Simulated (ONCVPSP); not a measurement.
## Pseudopotential generation for Sm (Z = 62): ONCV, PBEsol, scalar-relativistic.

The input file (ONCVPSP 4.0.1):

```
# ATOM AND REFERENCE CONFIGURATION
# atsym  z   nc   nv     iexc    psfile
  Sm 62.00   10    3  -116133      upf
#
#   n    l    f
    1    0    2.00
    2    0    2.00
    2    1    6.00
    3    0    2.00
    3    1    6.00
    3    2   10.00
    4    0    2.00
    4    1    6.00
    4    2   10.00
    5    0    2.00
    4    3    6.00
    5    1    6.00
    6    0    2.00
#
# PSEUDOPOTENTIAL AND OPTIMIZATION
# lmax
    3
#
#   l,   rc,      ep,       ncon, nbas, qcut
    0    3.95    0.00    4    7    2.00
    1    2.50    0.00    4    7    6.10
    2    3.85    0.06    4    8    2.20
    3    0.75    0.00    3    6   13.00
#
# LOCAL POTENTIAL
# lloc, lpopt,  rc(5),   dvloc0
    4    4    0.50    6.00
#
# VANDERBILT-KLEINMAN-BYLANDER PROJECTORs
# l, nproj, debl
    0    2    1.00
    1    2    4.00
    2    2    2.60
    3    1    2.30
#
# MODEL CORE CHARGE
# icmod, fcfact, rcfact
    3    2.75    1.00
#
# LOG DERIVATIVE ANALYSIS
# epsh1, epsh2, depsh
   -2.00    5.00    0.02
#
# OUTPUT GRID
# rlmax, drl
    6.00    0.01
#
# TEST CONFIGURATIONS
# ncnf
    4
# nvcnf
#   n    l    f
    3
    4    3    6.00
    5    1    6.00
    6    0    1.00
#
    3
    4    3    6.00
    5    1    6.00
    6    0    0.00
#
    3
    4    3    5.00
    5    1    6.00
    6    0    0.00
#
    3
    4    3    6.00
    5    1    5.00
    6    0    2.00
#
```

Command:

```bash
oncvpsp.x < Sm.dat > Sm.out
```

The program printed (shortened: citation, most of the input echo, consistency checks and plot data are left out):

```
ONCVPSP  (Optimized Norm-Conservinng Vanderbilt PSeudopotential)
scalar-relativistic version 4.0.1

#   n    l    f        energy (Ha)
    1    0    2.00    -1.7147307E+03
    2    0    2.00    -2.8021451E+02
    2    1    6.00    -2.4998551E+02
    3    0    2.00    -6.1385540E+01
    3    1    6.00    -5.1937356E+01
    3    2   10.00    -3.9142458E+01
    4    0    2.00    -1.2188828E+01
    4    1    6.00    -9.0837685E+00
    4    2   10.00    -4.7292359E+00
    5    0    2.00    -1.5912453E+00
    4    3    6.00    -9.2204793E-02
    5    1    6.00    -8.5427839E-01
    6    0    2.00    -1.3233109E-01

Reference configufation results
  iterations    33
  all-electron total energy (Ha)   -1.04235353D+04

Begin loop to  construct optimized pseudo wave functions
and semi-local pseudopoentials for all angular momenta

   Wellstate for l =  0  n =  8
     eigenvalue =   0.8677
     asymptotic potential =   1.3677
     half-point radius =  7.1013

Calculating optimized projector #   1

 for l=   0

    Fraction of norm inside rc  0.460361
    Optimizing pswf for qcut=   2.00 a_B^-1,  ecut=   2.01 Ha
    Residual kinetic energy error=  1.40D-04 Ha

    Energy error per electron        Cutoff
         Ha          eV             Ha
         0.01000     0.27211        0.79
         0.00100     0.02721        1.49
         0.00010     0.00272        2.46
         0.00001     0.00027        6.54

Calculating optimized projector #   2

 for l=   0

    Fraction of norm inside rc  0.223600
    Optimizing pswf for qcut=   2.00 a_B^-1,  ecut=   2.01 Ha
    Residual kinetic energy error=  1.21D-02 Ha

    Energy error per electron        Cutoff
         Ha          eV             Ha
         0.01000     0.27211        2.10
         0.00100     0.02721        3.70
         0.00010     0.00272        8.47
         0.00001     0.00027       10.31

   Wellstate for l =  1  n =  8
     eigenvalue =   3.1457
     asymptotic potential =   3.6457
     half-point radius =  4.1631

Calculating optimized projector #   1

 for l=   1

    Fraction of norm inside rc  0.912186
    Optimizing pswf for qcut=   6.10 a_B^-1,  ecut=  18.63 Ha
    Residual kinetic energy error=  4.47D-08 Ha

    Energy error per electron        Cutoff
         Ha          eV             Ha
         0.01000     0.27211        4.66
         0.00100     0.02721        6.08
         0.00010     0.00272       10.55
         0.00001     0.00027       13.58

Calculating optimized projector #   2

 for l=   1

    Fraction of norm inside rc  0.168785
    Optimizing pswf for qcut=   6.10 a_B^-1,  ecut=  18.63 Ha
    Residual kinetic energy error=  1.57D-05 Ha

    Energy error per electron        Cutoff
         Ha          eV             Ha
         0.01000     0.27211        7.20
         0.00100     0.02721       12.73
         0.00010     0.00272       16.48
         0.00001     0.00027       21.39

WARNING wellstate: localized bound state found for n= 5 l= 2
WARNING this state with energy -0.06246178
WARNING will be used for the first projector

   Wellstate for l =  2  n =  9
     eigenvalue =   2.5375
     asymptotic potential =   3.0375
     half-point radius =  6.4495

Calculating optimized projector #   1

 for l=   2

    Fraction of norm inside rc  0.697252
    Optimizing pswf for qcut=   2.20 a_B^-1,  ecut=   2.41 Ha
    Residual kinetic energy error=  1.95D-02 Ha

    Energy error per electron        Cutoff
         Ha          eV             Ha
         0.01000     0.27211        2.94
         0.00100     0.02721       13.47
         0.00010     0.00272       16.65
         0.00001     0.00027       22.52

Calculating optimized projector #   2

 for l=   2

    Fraction of norm inside rc  0.225388
    Optimizing pswf for qcut=   2.20 a_B^-1,  ecut=   2.41 Ha
    Residual kinetic energy error=  2.48D-01 Ha

    Energy error per electron        Cutoff
         Ha          eV             Ha
         0.01000     0.27211       19.21
         0.00100     0.02721       23.55
         0.00010     0.00272       33.22
         0.00001     0.00027       52.08

Calculating optimized projector #   1

 for l=   3

    Fraction of norm inside rc  0.413418
    Optimizing pswf for qcut=  13.03 a_B^-1,  ecut=  84.83 Ha
    Residual kinetic energy error=  1.64D-01 Ha

    Energy error per electron        Cutoff
         Ha          eV             Ha
         0.01000     0.27211      269.41

Construct Vanderbilt / Kleinmman-Bylander projectors

B matrix Hermiticity error, ll=   0
   1   2   -3.0238E-05

  Orthonormal projector coefficients  5.9871E+00  4.5188E-01

B matrix Hermiticity error, ll=   1
   1   2    3.2846E-04

  Orthonormal projector coefficients  1.8526E+01  1.0187E+00

B matrix Hermiticity error, ll=   2
   1   2   -8.2027E-05

  Orthonormal projector coefficients -9.2173E+00  5.1131E+00

Model core correction analysis
  based on d2Exc/dn_idn_j

d2excae - all-electron derivatives

   -1.780646D-02   -1.005246D-02   -1.628798D-03
   -1.005221D-02   -2.211903D-02   -2.781633D-03
   -1.628394D-03   -2.781091D-03   -2.665865D-02

d2excps - pseudofunction derivatives with no core correction

   -4.952934D-02   -1.681710D-02   -1.261690D-03
   -1.681716D-02   -2.579264D-02   -3.232182D-03
   -1.261270D-03   -3.231718D-03   -2.675645D-02

rms 2nd derivative error    1.111579E-02

rmatch, rhocmatch    1.0774    5.8715

Teter function model core charge with specified parameters

d2excps - pseudofunction derivatives with core correction

   -4.299506D-02   -1.585612D-02   -1.258397D-03
   -1.585594D-02   -2.558049D-02   -3.233392D-03
   -1.257976D-03   -3.232928D-03   -2.675652D-02

rms 2nd derivative error    8.910075E-03

Pseudoatom total energy  -60.154920

Diagnostic tests using Vanderbilt-Kleinman-Bylander pseudopotentials
  1 or more projectors used as specified by nproj input data

   l    rcore       rmatch      e in        delta e   norm test  slope test

   0   3.9696670   4.0901946  -0.1323311  -0.0000001   1.0000091   1.0000132
   0   3.9696670   4.0901946   0.8676689   0.0000047   1.0001276   1.0001276

   1   2.5044338   2.5804738  -0.8542784  -0.0000002   1.0000647   1.0000664
   1   2.5044338   2.5804738   3.1457216   0.0000028   1.0001542   1.0001542

   2   3.8526909   3.9696670  -0.0624618  -0.0000008   0.9999073   0.9998983
run_diag: lschvkbbe ERROR   2   5   2  60  2.53753822E+00  2.84129205E+00
   2   3.8526909   3.9696670   2.5375382   0.3037538   0.4308747   0.0947273

   3   0.7525155   0.7753635  -0.0922048  -0.0008306   0.9996896   0.9965546

 Testing for bound ghosts
   n   l    E NL Schr. Eq   E Basis Diag.   E Cutoff

       0                      -39.228005     11.87  WARNING - GHOST(-)
       0                       -9.066418     11.87  WARNING - GHOST(-)
   1   0       -0.132331       -0.132054     11.87

       1                      -12.449506     35.70  WARNING - GHOST(-)
   2   1       -0.854279       -0.854071     35.70

       2                      -11.241287     23.20  WARNING - GHOST(-)
       2                       -2.024467     23.20  WARNING - GHOST(-)
   3   2       -0.062463       -0.062079     23.20

   4   3       -0.093035       -0.001134    259.66

 Testing for highly-localized positive-energy ghosts
       l    <radius>/rc     E Basis Diag.   E Cutoff

       0        0.372239        1.247041     11.87  WARNING - GHOST(+)

Test configuration 0

   n   l     f        eae           eps        diff
   1   0  2.0000-1714.73071698
   2   0  2.0000 -280.21450617
   2   1  6.0000 -249.98550770
   3   0  2.0000  -61.38553954
   3   1  6.0000  -51.93735562
   3   2 10.0000  -39.14245776
   4   0  2.0000  -12.18882821
   4   1  6.0000   -9.08376851
   4   2 10.0000   -4.72923595
   5   0  2.0000   -1.59124531
   4   3  6.0000   -0.09220479   -0.09303542   -8.31D-04
   5   1  6.0000   -0.85427839   -0.85427863   -2.39D-07
   6   0  2.0000   -0.13233109   -0.13233123   -1.46D-07

    Total energies and differences
      AE_ref= -1.04235353D+04  AE_tst= -1.04235353D+04  dif=  0.00D+00
      PS_ref= -6.01549195D+01  PS_tst= -6.01549195D+01  dif=  2.06D-13
      PSP excitation error= -2.06D-13

Test configuration 1

   n   l     f        eae           eps        diff
   1   0  2.0000-1714.95616508
   2   0  2.0000 -280.43888387
   2   1  6.0000 -250.21002372
   3   0  2.0000  -61.60855390
   3   1  6.0000  -52.16039869
   3   2 10.0000  -39.36562733
   4   0  2.0000  -12.41236731
   4   1  6.0000   -9.30750280
   4   2 10.0000   -4.95328144
   5   0  2.0000   -1.81823721
   4   3  6.0000   -0.31664111   -0.31438082    2.26D-03
   5   1  6.0000   -1.08067787   -1.07925098    1.43D-03
   6   0  1.0000   -0.30927847   -0.30945964   -1.81D-04

    Total energies and differences
      AE_ref= -1.04235353D+04  AE_tst= -1.04233158D+04  dif=  2.20D-01
      PS_ref= -6.01549195D+01  PS_tst= -5.99355554D+01  dif=  2.19D-01
      PSP excitation error=  1.87D-04

Test configuration 2

   n   l     f        eae           eps        diff
   1   0  2.0000-1715.22033636
   2   0  2.0000 -280.70129655
   2   1  6.0000 -250.47262991
   3   0  2.0000  -61.86891563
   3   1  6.0000  -52.42080051
   3   2 10.0000  -39.62621867
   4   0  2.0000  -12.67341177
   4   1  6.0000   -9.56881002
   4   2 10.0000   -5.21499389
   5   0  2.0000   -2.08300635
   4   3  6.0000   -0.57832354   -0.57000641    8.32D-03
   5   1  6.0000   -1.34324387   -1.33914936    4.09D-03

    Total energies and differences
      AE_ref= -1.04235353D+04  AE_tst= -1.04229120D+04  dif=  6.23D-01
      PS_ref= -6.01549195D+01  PS_tst= -5.95315471D+01  dif=  6.23D-01
      PSP excitation error= -9.41D-06

Test configuration 3

psatom: WARNING lschvkbb convergence error n,l,iter=   4   3   3
ea(ii),et,emin,emax -9.303542E-02 -1.023390E-01 -1.023390E-01 -1.023390E-01
run_config: WARNING for fully non-local PS atom, stg. 1
 WARNING no output for configuration 4

Test configuration 4

   n   l     f        eae           eps        diff
   1   0  2.0000-1715.15135787
   2   0  2.0000 -280.62392161
   2   1  6.0000 -250.39651980
   3   0  2.0000  -61.78275773
   3   1  6.0000  -52.33486426
   3   2 10.0000  -39.54090178
   4   0  2.0000  -12.58884957
   4   1  6.0000   -9.48512146
   4   2 10.0000   -5.13230473
   5   0  2.0000   -1.98374924
   4   3  6.0000   -0.48875348   -0.49895540   -1.02D-02
   5   1  5.0000   -1.22983064   -1.23512650   -5.30D-03
   6   0  2.0000   -0.36524674   -0.36323702    2.01D-03

    Total energies and differences
      AE_ref= -1.04235353D+04  AE_tst= -1.04224989D+04  dif=  1.04D+00
      PS_ref= -6.01549195D+01  PS_tst= -5.91153863D+01  dif=  1.04D+00
      PSP excitation error= -3.11D-03
```

Note: ghosts flagged at negative energy: s at -1067.4 eV, s at -246.7 eV, p at -338.8 eV, d at -305.9 eV, d at -55.1 eV; GHOST(+) flagged for s at 33.9 eV. A true bound ghost makes a file unfit for plane-wave use.

The run took about 5.8 s on one core of a shared server CPU.
